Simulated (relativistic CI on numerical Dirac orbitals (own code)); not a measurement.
# Electric-dipole lines of Fm LVI

Calculated at this level of theory: Dirac-Coulomb-Breit CI, orbitals from a KLI potential per configuration, model QED (radiative potential, 1s self-energy scaled to tabulated hydrogen-like ionisation energies), unscaled Slater integrals (own radial code, finite nucleus).

CI space (outside the closed core [Ar] 3d10): 4s2 4p6 4d9, 4s2 4p6 4d8 4f, 4s2 4p5 4d10, 4s2 4p5 4d9 4f, 4s 4p6 4d10, 4s 4p6 4d9 4f, 4s2 4p6 4d8 5s, 4s2 4p6 4d7 4f 5s, 4s2 4p6 4d8 5p, 4s2 4p6 4d8 5d, 4s2 4p5 4d9 5s. Double excitations out of closed p, d and f shells are left out; levels of such configurations are missing from the list, as are those of other unlisted configurations, and high levels can miss mixing partners.

| λ vac (Å) | Lower | Upper | A (s⁻¹) | E lower (eV) | E upper (eV) |
| --- | --- | --- | --- | --- | --- |
| 10.735 | 4s2 4p6 4d9 2D_5/2 [1] | 4s2 4p6 4d8 5p 2F°_7/2 [190] | 1.01e+13 | 0.00 | 1154.94 |
| 16.489 | 4s2 4p6 4d9 2D_3/2 [2] | 4s2 4p5 4d10 2P°_1/2 [156] | 2.50e+13 | 84.89 | 836.79 |
| 16.583 | 4s2 4p6 4d8 4f 2K°_13/2 [37] | 4s2 4p5 4d9 4f 2I_11/2 [192] | 1.34e+13 | 409.84 | 1157.49 |
| 26.592 | 4s2 4p6 4d9 2D_5/2 [1] | 4s2 4p6 4d8 4f 2P°_3/2 [72] | 9.67e+12 | 0.00 | 466.24 |
| 26.715 | 4s2 4p6 4d9 2D_5/2 [1] | 4s2 4p6 4d8 4f 2P°_3/2 [70] | 2.21e+12 | 0.00 | 464.10 |
| 26.855 | 4s2 4p6 4d9 2D_5/2 [1] | 4s2 4p6 4d8 4f 2D°_5/2 [69] | 7.60e+12 | 0.00 | 461.68 |
| 26.899 | 4s2 4p6 4d9 2D_5/2 [1] | 4s2 4p6 4d8 4f 2F°_7/2 [68] | 9.91e+12 | 0.00 | 460.92 |
| 27.000 | 4s2 4p6 4d9 2D_3/2 [2] | 4s2 4p6 4d8 4f 2F°_5/2 [84] | 9.87e+12 | 84.89 | 544.08 |
| 27.154 | 4s2 4p6 4d9 2D_5/2 [1] | 4s2 4p6 4d8 4f 2D°_5/2 [67] | 2.12e+12 | 0.00 | 456.60 |
| 27.355 | 4s2 4p6 4d9 2D_3/2 [2] | 4s2 4p6 4d8 4f 2D°_3/2 [82] | 8.54e+12 | 84.89 | 538.13 |
| 31.228 | 4s2 4p6 4d8 4f 4I°_15/2 [14] | 4s2 4p5 4d9 4f 4H_13/2 [116] | 3.52e+12 | 345.65 | 742.68 |
| 31.266 | 4s2 4p6 4d8 4f 2I°_13/2 [6] | 4s2 4p5 4d9 4f 2H_11/2 [101] | 3.63e+12 | 323.56 | 720.11 |
| 31.341 | 4s2 4p6 4d8 4f 4H°_13/2 [18] | 4s2 4p5 4d9 4f 4G_11/2 [118] | 2.65e+12 | 349.22 | 744.82 |
| 31.347 | 4s2 4p6 4d8 4f 4F°_7/2 [5] | 4s2 4p5 4d9 4f 4F_5/2 [97] | 1.99e+12 | 320.49 | 716.01 |
| 31.455 | 4s2 4p6 4d8 4f 4H°_11/2 [9] | 4s2 4p5 4d9 4f 4G_9/2 [102] | 3.11e+12 | 327.36 | 721.52 |
| 31.567 | 4s2 4p6 4d8 4f 4G°_9/2 [7] | 4s2 4p5 4d9 4f 4F_7/2 [99] | 2.74e+12 | 325.23 | 717.99 |
| 33.198 | 4s2 4p6 4d8 4f 2H°_9/2 [12] | 4s2 4p5 4d9 4f 2H_9/2 [95] | 1.27e+12 | 334.62 | 708.08 |
| 33.281 | 4s2 4p6 4d9 2D_5/2 [1] | 4s2 4p6 4d8 4f 2F°_5/2 [27] | 8.63e+11 | 0.00 | 372.54 |
| 33.320 | 4s2 4p6 4d9 2D_5/2 [1] | 4s2 4p6 4d8 4f 2G°_7/2 [26] | 8.22e+11 | 0.00 | 372.10 |
| 33.517 | 4s2 4p6 4d8 4f 2I°_13/2 [6] | 4s2 4p5 4d9 4f 2I_13/2 [87] | 8.08e+11 | 323.56 | 693.47 |

Terms are leading LS components. Brackets give the number of a level in order of energy, since labels repeat. The list gives strong lines, with weight on those to low levels, without lines whose two gauges differ by over a factor of 2.5, among the lowest 200 of 793 levels, so that lines to higher ones, which can be the strongest, are missing. Levels whose partners in the same complex of configurations lie outside the list can be far off, and so can their lines. Rates are taken at the computed energies, electric ones in the length gauge.

At this charge energies of transitions that change n are usually good to better than 1 %, and those within a shell (Δn = 0) to a few per cent.

**Question.** From the table, what is the radiative lifetime of 4s2 4p6 4d8 5p 2F°_7/2?

**Answer.** The listed rates from this level add up to about 1.01e+13 s⁻¹, 100 % of its decay; with all channels τ = 9.90e-14 s.

LS names give the leading component of a level, which can be under half, so a name can repeat, a term be missing and a line seem to break the LS rules.

Timing: the calculation behind this took 0.57 s of wall time on one thread of Intel Xeon 6975P-C (Granite Rapids). The host was shared with other jobs, which can slow a run.
